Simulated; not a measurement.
Reactions of `[AlH2][O][SnH2][SiH3]`.

Program: an electronic-structure code. Geometries: PBE0-D4/def2-TZVP. ΔE: electronic, gas phase. CBS: MP2 limit from def2 TZ/QZ plus the TZ coupled-cluster correction, frozen cores. This one scheme is used for every species. Elements past krypton have def2 core potentials. For Sn outer-core shells are correlated without core-valence functions, which leaves a few kJ/mol of doubt a bond. Each species was taken in one conformer, which may not be the lowest.

```tsv
reaction	MP2/CBS(def2) (kJ/mol)	CCSD(T)/CBS(def2) (kJ/mol)
`[AlH2][O][SnH2][SiH3]` + `BC` → `[BH2][SnH2][SiH3]` + `C[O][AlH2]`	155	147
`[AlH2][O][SnH2][SiH3]` + `O[SiH]1CN1` → `[SiH3][SnH3]` + `O[Si]1([O][AlH2])CN1`	-89	-91
`[AlH2][O][SnH2][SiH3]` + H₂S → `[SiH3][SnH2][SH]` + `[OH][AlH2]`	-35	-30
`[AlH2][O][SnH2][SiH3]` + `BF` → `F[BH][SnH2][SiH3]` + `[OH][AlH2]`	48	45
`[AlH2][O][SnH2][SiH3]` + H₂ → `[SiH3][SnH3]` + `[OH][AlH2]`	21	15
`[AlH2][O][SnH2][SiH3]` + CH₃NH₂ → `C[NH][SnH2][SiH3]` + `[OH][AlH2]`	41	43
`[AlH2][O][SnH2][SiH3]` + CH₄ → `[CH3][SnH2][O][AlH2]` + SiH₄	39	41
`[AlH2][O][SnH2][SiH3]` + `CC1CCC1` → `[SiH3]C1CCC1` + `[CH3][SnH2][O][AlH2]`	2	7
`[AlH2][O][SnH2][SiH3]` + HCl → `[SiH3][SnH2][Cl]` + `[OH][AlH2]`	-65	-62
`[AlH2][O][SnH2][SiH3]` + `C[S][AlH2]` → `[AlH2][S][SiH3]` + `[CH3][SnH2][O][AlH2]`	-96	-87
```

Largest T1 diagnostic: 0.014, for `[AlH2][O][SnH2][SiH3]`.

Wall times of runs on species here (2 to 15 atoms): PBE0-D4/def2-TZVP relaxation (24 runs), 0.15 s to 2.9 min each; PBE0-D4/def2-TZVP vibrational analysis (20 runs), 0.15 s to 5.5 min each. They ran on 2 to 4 threads of various AMD EPYC, Arm Neoverse and Intel Xeon processors (where recorded). Some hosts were shared, and the program was a development build.
